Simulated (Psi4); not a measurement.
Psi4 was given this input:
```
memory 2 GB

molecule {
1 2
  B    -0.00000000   -0.00000000   -1.16598762
  Cl    0.00000000    0.00000000    0.34293754
}

set basis def2-svp
set reference uhf

energy('ccsd')
print_variables()
```

Q: What does this run give for the number of basis functions, nuclear repulsion energy, MP2 correlation energy, coupled-cluster correlation energy (without the perturbative part), total energy?

A: 
```
Item                                                                         Value
------------------------------------------------------------------  --------------
number of basis functions                                                       32
nuclear repulsion energy                                                29.8093 Eh
MP2 correlation energy                                                  -0.1846 Eh
coupled-cluster correlation energy (without the perturbative part)      -0.2003 Eh
total energy                                                        -483.833163 Ha
```

These values belong to the state on which the SCF converged, which isn't shown to be the lowest.
